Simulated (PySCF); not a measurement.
These are PBE-D3(BJ)/def2-TZVP // PBE0-D3(BJ)/def2-TZVP in PySCF 2.14.0 values and carry that method's errors. All species are isolated molecules in the gas phase. One relaxed conformer stands for a flexible species; it need not be the lowest. Delta-SCF ions had no search for a lower state. 

Reference species (SMILES): `BBC#N` (neutral, multiplicity 1).

The vertical ionisation energy (Delta-SCF) is 11.00 eV. The LUMO comes out as -3.97 eV and the S1 oscillator strength is 0.003.

Changed species: `[H]/B=C\B=N`.

### Question
Give the shifts of the vertical ionisation energy (Delta-SCF), LUMO and S1 oscillator strength.

### Answer
the vertical ionisation energy (Delta-SCF) falls by 2.04 eV, to 8.96 eV; the LUMO rises by 1.18 eV, to -2.79 eV; the S1 oscillator strength is nearly the same.
